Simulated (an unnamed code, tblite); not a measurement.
Removing an electron: In(PMe3)Cl3 (C3H9Cl3InP). Total charge 0; singlet. Geometry: PBE0-D4/def2-SVP. The unnamed code, gas phase; energy differences of separate SCF runs; the oxidised species was run as a doublet alone.

```xyz
17

In    1.901   -1.469   -0.396
P    -0.118    0.090    0.020
C    -1.441   -0.766    0.923
C     0.361    1.539    1.006
C    -0.830    0.703   -1.535
H    -2.294   -0.102    1.132
H    -1.023   -1.151    1.866
H    -1.775   -1.625    0.322
H     0.757    1.187    1.970
H     1.168    2.067    0.476
H    -0.487    2.219    1.176
H    -0.053    1.261   -2.078
H    -1.121   -0.164   -2.148
H    -1.703    1.350   -1.361
Cl    0.912   -3.056   -1.843
Cl    2.329   -2.156    1.827
Cl    3.418    0.071   -1.357
```

In the def2 sets In takes a core potential; there is no spin–orbit coupling. The xTB rows come from tblite.

```tsv
level	−HOMO (eV)	vertical IE (eV)	−LUMO (eV)	HOMO–LUMO gap (eV)
GFN2-xTB	11.09	13.24	7.23	3.86
PBE-D4/def2-TZVP	6.75	9.06	2.29	4.46
PBE0-D4/def2-TZVP	7.98	9.57	1.40	6.59
```

Estimate the rows for GFN1-xTB, B97M-V/def2-TZVP.


```
           level  −HOMO (eV)  vertical IE (eV)  −LUMO (eV)  HOMO–LUMO gap (eV)
        GFN1-xTB       11.91             13.91        7.47                4.44
B97M-V/def2-TZVP        7.13              9.39        2.04                5.09
```

Relaxing the oxidised species (PBE0-D4/def2-SVP) changes its energy by -0.61 eV at PBE0-D4/def2-TZVP, so the adiabatic ionisation energy to this nearest minimum is 8.97 eV. At PBE-D4/def2-TZVP it is 8.76 eV.   Raw xTB energy differences between charge states are shifted by several eV; the methods need an empirical correction for them.

Wall-clock times with 17 atoms in the input: PBE-D4/def2-TZVP single point in the unnamed code (2 runs), 25 to 45 s each on 4 threads; PBE0-D4/def2-TZVP single point in the unnamed code (3 runs), 42 s to 1.7 min each on 4 threads; B97M-V/def2-TZVP single point in the unnamed code (2 runs), 65 s to 2 min each on 4 threads. They ran on Intel Xeon at 2.5 GHz. Each time covers all that its run computed. The hosts were shared, and the unnamed code was a development build.
